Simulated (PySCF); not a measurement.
Species: C4H6S2Si.
Bonds: Si1–S2, S2–C3, C3–C4 (aromatic), C4–C5 (aromatic), C5–C6 (aromatic), C6–S7 (aromatic), C3–S7 (aromatic). Hydrogens: H8, H9, H10 on Si1; H11 on C4; H12 on C5; H13 on C6.

NICS = −σ at a ghost point: NICS(0) at the centroid of the ring atoms, NICS(1) 1 Å to either side along the normal of their mean plane, zz for the tensor component along that normal. Level: GIAO PBE0/pcSseg-1 (PySCF, non-relativistic, gas phase) on the GFN2-xTB geometry, one conformer.

Ring bond lengths (Å), with Mayer bond orders in brackets: C3–C4 1.363 (1.53), C4–C5 1.412 (1.28), C5–C6 1.355 (1.60), C6–S7 1.724 (1.15), S7–C3 1.738 (1.11).

Problem. What do the NICS probes read (ppm)?

Solution. 
```json
{"ring": "C3–C4–C5–C6–S7", "type": "5-membered ring with S; formal bonds all aromatic", "NICS(0)": "-12.5", "NICS(1), two faces": "-10.9 / -10.9", "NICS(1)zz, two faces": "-25.0 / -24.9", "rms pucker (Å)": "0.00", "centre to ring atoms, mean (Å)": "1.29"}
```

Problem. What can be read from them?

Solution. 
- C3–C4–C5–C6–S7: mean NICS(1)zz -25.0 ppm, shielded. For a flat ring without four-coordinate atoms the NICS criterion counts such a value as aromatic.

Problem. And the bond-length index? HOMA takes Krygowski's 1993 parameters.

Solution. 
- C3–C4–C5–C6–S7: HOMA 0.77; the largest term is that of S7–C3, α(R − Ropt)² = 0.35. The geometric and the magnetic index point the same way.

Problem. What are the shieldings of the ring atoms and their hydrogens in the same run (means over atoms taken as equivalent)?

Solution. 
```json
{"atoms": "C3", "environment": "substituted aromatic carbon", "σ isotropic (ppm)": "40.2", "principal values of the symmetric part, first atom (ppm)": "-38.9, 40.1, 119.4"}
{"atoms": "C4", "environment": "aromatic CH carbon", "σ isotropic (ppm)": "56.7", "principal values of the symmetric part, first atom (ppm)": "-26.3, 55.9, 140.5"}
{"atoms": "C5", "environment": "aromatic CH carbon", "σ isotropic (ppm)": "54.7", "principal values of the symmetric part, first atom (ppm)": "-27.3, 42.4, 149.0"}
{"atoms": "C6", "environment": "aromatic CH next to a ring sulfur", "σ isotropic (ppm)": "55.7", "principal values of the symmetric part, first atom (ppm)": "-23.7, 52.2, 138.6"}
{"atoms": "S7", "environment": "thiophene-type sulfur", "σ isotropic (ppm)": "270.2", "principal values of the symmetric part, first atom (ppm)": "108.8, 323.6, 378.3"}
{"atoms": "H11", "environment": "aromatic hydrogen", "σ isotropic (ppm)": "24.64", "principal values of the symmetric part, first atom (ppm)": "20.8, 24.0, 29.1"}
{"atoms": "H12", "environment": "aromatic hydrogen", "σ isotropic (ppm)": "24.56", "principal values of the symmetric part, first atom (ppm)": "21.4, 24.6, 27.7"}
{"atoms": "H13", "environment": "aromatic hydrogen", "σ isotropic (ppm)": "24.80", "principal values of the symmetric part, first atom (ppm)": "21.6, 24.2, 28.6"}
```

Shape of the structure used: `[SiH3:1][S:2][c:3]1[cH:4][cH:5][cH:6][s:7]1`: Si1–S2–C3–C4 -176°.

Run time: the PBE0/pcSseg-1 NMR shielding run behind this (13 atoms in its input) took 22 s on one thread (processor not recorded).
